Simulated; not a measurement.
Reactions of `CCC(C)C(C)C`.

Gas-phase electronic energies from the program, PBE0-D4/def2-TZVP geometries. CBS: MP2 limit from def2 TZ/QZ plus the TZ coupled-cluster correction, frozen cores. This one scheme is used for every species, atoms too. Functionals use def2-TZVPP. Open shells (•) are unrestricted, without spin–orbit coupling. Spin–orbit coupling would lower the free atoms: a little for C. For As outer-core shells are correlated without core-valence functions, so the limit isn't a true one: a few kJ/mol of doubt a bond, and 10 to 20 or more in all where bonds break to atoms. Scalar relativity is left out up to krypton. Each species was taken in one conformer, which may not be the lowest. Close contacts that the SMILES don't draw, and that count in the energies: Cl···B 2.15 Å in `BC(F)Cl`; Cl···B 2.39 Å in `CBC(F)Cl`.

```
                                                         reaction  CCSD(T)/CBS(def2) (kcal/mol)
                            `CCC(C)C(C)C` + H₂ → `CCCC(C)C` + CH₄                         -16.2
                `CCC(C)C(C)C` + `NC(N)O` → `CNC(N)O` + `CCCC(C)C`                             ?
                            `CCC(C)C(C)C` + H₂ → `CCC(C)C` + `CC`                         -14.3
                                     `CCC(C)C(C)C` → 7 C• + 16 H•                        2184.9
                 `CCC(C)C(C)C` → `CC(C)C(C)C` + `[CH2]` (triplet)                         103.5
                    `CCC(C)C(C)C` + `OBO` → `CC(C)B(O)O` + `CCCC`                          -7.4
`CCC(C)C(C)C` + `[SiH3]N[AsH2]` → `CN([SiH3])[AsH2]` + `CCC(C)CC`                          10.5
                          `CCC(C)C(C)C` + H₂ → `CC(C)C(C)C` + CH₄                         -16.7
                                        `CCC(C)C(C)C` → `CCCCCCC`                             ?
              `CCC(C)C(C)C` + `BC(F)Cl` → `CBC(F)Cl` + `CCCC(C)C`                             ?
```

Q: Fill in the missing values. (Best estimate.)

A: The calculation gave: `CCC(C)C(C)C` + `NC(N)O` → `CNC(N)O` + `CCCC(C)C`: +5.8 kcal/mol; `CCC(C)C(C)C` → `CCCCCCC`: +1.0 kcal/mol; `CCC(C)C(C)C` + `BC(F)Cl` → `CBC(F)Cl` + `CCCC(C)C`: -12.5 kcal/mol.

Largest T1 diagnostic: 0.013, for `OBO`.

Wall times of runs on species here (2 to 23 atoms): PBE0-D4/def2-TZVPP single point (19 runs), 0.05 to 21 s each on 2 to 4 threads, plus one NVIDIA H100 GPU for 7 of the runs; PBE0-D4/def2-TZVP relaxation (19 runs), 0.15 to 41 s each on 2 to 4 threads, plus one NVIDIA H100 GPU for 7 of the runs; CCSD(T)/def2-TZVPP single point (19 runs), 0.1 s to 4.2 min each on 2 to 4 threads, plus one NVIDIA H100 GPU for 8 of the runs; PBE0-D4/def2-TZVP vibrational analysis (8 runs), 0.15 s to 3.1 min each on 2 threads. They ran on various AMD EPYC, Arm Neoverse and Intel Xeon processors (where recorded). Some hosts and some GPUs were shared, so the times are rough. The program was a development build.
